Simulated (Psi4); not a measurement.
Psi4 was given this input:
```
memory 2 GB

molecule {
0 2
C     1.26825508   -0.68696850    0.05427580
C     0.07085415    0.06768755   -0.35576841
C    -1.22038065   -0.70514127    0.01571359
O     0.03577551    1.37753649    0.16253306
H     1.92379626   -0.30713910    0.81296565
H     1.47618939   -1.64038176   -0.38728526
H     0.06139987    0.20309353   -1.44914062
H    -2.08807624   -0.12715673   -0.29130831
H    -1.26236100   -0.86377771    1.09159501
H    -1.23494149   -1.66895370   -0.48360641
H     0.12541777    1.33055682    1.12118969
}

set {
  basis def2-sv(p)
  reference uhf
}

energy('scf')
print_variables()
```

What total energy does HF/def2-SV(P) (Psi4) give?

-192.3140 Eh

What <S^2> does HF/def2-SV(P) give?

0.762

Predict the nuclear repulsion energy from HF/def2-SV(P).

127.0052 Eh

What number of basis functions does HF/def2-SV(P) give?

70

Give the dipole moment at the level HF/def2-SV(P).

1.84 D

These values belong to the state on which the SCF converged, which isn't shown to be the lowest.
